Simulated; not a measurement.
A set of 12 reactions (redistribution), with CCSD(T)/CBS values in kJ/mol:

```json
{"reaction": "`C=C[Si](N)(N)Cl` + `NC[SeH]` → `N[SiH](N)Cl` + `C=CC(N)[SeH]`", "ΔE": "21.9"}
{"reaction": "`CS[Si]SC` + `[OH][In]([F])[F]` → `CS[Si]O` + `C[S][In]([F])[F]`", "ΔE": "-118.9"}
{"reaction": "`[BH2][Zn][CH2]C` + `C[SiH](F)[SiH3]` → `[BH2][Zn][SiH3]` + `CC[SiH](C)F`", "ΔE": "-62.1"}
{"reaction": "`[CH3][Ge]([CH3])([Cl])[SeH]` + `[F][Ge]([F])([F])[F]` → `[F][Ge]([F])([F])[SeH]` + `[CH3][Ge]([CH3])([F])[Cl]`", "ΔE": "-18.3"}
{"reaction": "`C[CH](F)[SnH2][F]` + `C=C(N)S[SiH3]` → `C=[C](N)[SnH2][F]` + `CC(F)S[SiH3]`", "ΔE": "-13.7"}
{"reaction": "`S[SiH2][SiH2]CCl` + `[Br][SnH3]` → `S[SiH2][SnH3]` + `ClC[SiH2]Br`", "ΔE": "-17.4"}
{"reaction": "`[CH3][Al]([Cl])[O][SiH3]` + `CC(C)BS` → `[CH3][Al]([Cl])[BH]S` + `CC(C)O[SiH3]`", "ΔE": "247.6"}
{"reaction": "`C#CN[AsH][SiH3]` + `CO[SiH3]` → `CO[AsH][SiH3]` + `C#CN[SiH3]`", "ΔE": "32.2"}
{"reaction": "`[GeH3][GeH2][SiH2][GeH2][GeH3]` + `CN([SiH3])[SiH2]O` → `C[N]([GeH3])[SiH2]O` + `[SiH3][GeH2][SiH2][GeH2][GeH3]`", "ΔE": "57.7"}
{"reaction": "`[CH3][SnH2][F]` + `CC[SiH](F)I` → `[F][SnH2][I]` + `CC[SiH](C)F`", "ΔE": "-32.5"}
{"reaction": "`[SiH3][SiH2]BC=S` + `O[CH2][GaH2]` → `OBC=S` + `[SiH3][SiH2][CH2][GaH2]`", "ΔE": "-261.7"}
{"reaction": "`C[SiH](O)C=O` + `N=C[SiH2][SeH]` → `C[SiH2]C=O` + `N=C(O)[SiH2][SeH]`", "ΔE": "121.1"}
```

Computed with an electronic-structure code on PBE0-D4/def2-TZVP structures; ΔE is electronic, products minus reactants. CCSD(T)/CBS is the MP2 limit (def2-TZVPP, def2-QZVPP) plus CCSD(T) − MP2 in def2-TZVPP, frozen cores. This one scheme is used for every species. Functionals use def2-TZVPP. B3LYP here is the variant with VWN-RPA as its local correlation; programs differ in this. def2 core potentials past Kr. For As, Br, Ga, Ge, I, In, Se, Sn outer-core shells are correlated without core-valence functions, which leaves a few kJ/mol of doubt a bond. Scalar relativity is left out up to krypton. One conformer a species, not always the lowest. Close contacts that the SMILES don't draw, and that count in the energies: S···B 2.18 Å in `[SiH3][SiH2]BC=S`.

(1) Give the mean, mean absolute and largest difference (level minus CCSD(T)/CBS, kJ/mol) for: PBE-D4, r2SCAN-D4, ωB97X-V, ωB97M-V, B2PLYP, PBE, B3LYP, HF/def2-TZVPP, MP2/def2-TZVPP, SCS-MP2/def2-TZVPP, HF/def2-QZVPP, MP2/def2-QZVPP, MP2/CBS(def2), CCSD/CBS(def2). (An estimate is asked.)

The largest T1 diagnostic in the set is 0.020, for `[SiH3][SiH2]BC=S` (customary mark 0.02).

CCSD(T)/CBS is a level of theory with its own doubt, and the functionals carry their triple-zeta basis error, so these figures describe this set and don't rank the functionals.

## Answers

(1) The program gave:
```json
{"level": "PBE-D4", "mean": "0.0", "mean absolute": "10.0", "largest": "38.0"}
{"level": "r2SCAN-D4", "mean": "0.1", "mean absolute": "4.5", "largest": "21.6"}
{"level": "ωB97X-V", "mean": "-2.0", "mean absolute": "4.1", "largest": "-12.1"}
{"level": "ωB97M-V", "mean": "-2.0", "mean absolute": "3.6", "largest": "-9.2"}
{"level": "B2PLYP", "mean": "-0.7", "mean absolute": "2.6", "largest": "-6.8"}
{"level": "PBE", "mean": "-0.9", "mean absolute": "10.0", "largest": "36.0"}
{"level": "B3LYP", "mean": "-2.3", "mean absolute": "5.3", "largest": "-12.0"}
{"level": "HF/def2-TZVPP", "mean": "-4.8", "mean absolute": "10.4", "largest": "-31.5"}
{"level": "MP2/def2-TZVPP", "mean": "2.0", "mean absolute": "4.9", "largest": "14.1"}
{"level": "SCS-MP2/def2-TZVPP", "mean": "0.8", "mean absolute": "4.0", "largest": "9.7"}
{"level": "HF/def2-QZVPP", "mean": "-4.5", "mean absolute": "10.9", "largest": "-32.2"}
{"level": "MP2/def2-QZVPP", "mean": "1.9", "mean absolute": "4.4", "largest": "15.1"}
{"level": "MP2/CBS(def2)", "mean": "1.7", "mean absolute": "4.1", "largest": "14.7"}
{"level": "CCSD/CBS(def2)", "mean": "-0.9", "mean absolute": "2.4", "largest": "-7.6"}
```

Wall-clock times of runs on species here (5 to 17 atoms): PBE-D4/def2-TZVPP single point (47 runs), 0.7 to 14 s each on 2 to 6 threads, plus one NVIDIA H100 GPU for 5 of the runs; r2SCAN-D4/def2-TZVPP single point (47 runs), 1.1 to 22 s each on 2 to 6 threads, plus one NVIDIA H100 GPU for 5 of the runs; B97M-V/def2-TZVPP single point (30 runs), 1.6 to 34 s each on 2 to 6 threads, plus one NVIDIA H100 GPU for 2 of the runs; MP2/def2-QZVPP single point (43 runs), 2.8 to 48 s each on 2 to 6 threads, plus one NVIDIA H100 GPU for 9 of the runs; PBE0-D4/def2-TZVP relaxation (47 runs), 6 s to 3 min each on 2 to 6 threads, plus one NVIDIA H100 GPU for 8 of the runs; PBE0-D4/def2-TZVP vibrational analysis (26 runs), 7 s to 13 min each on 2 to 4 threads. They ran on various AMD EPYC, Arm Neoverse and Intel Xeon processors (where recorded). Some hosts and some GPUs were shared, and the program was a development build.
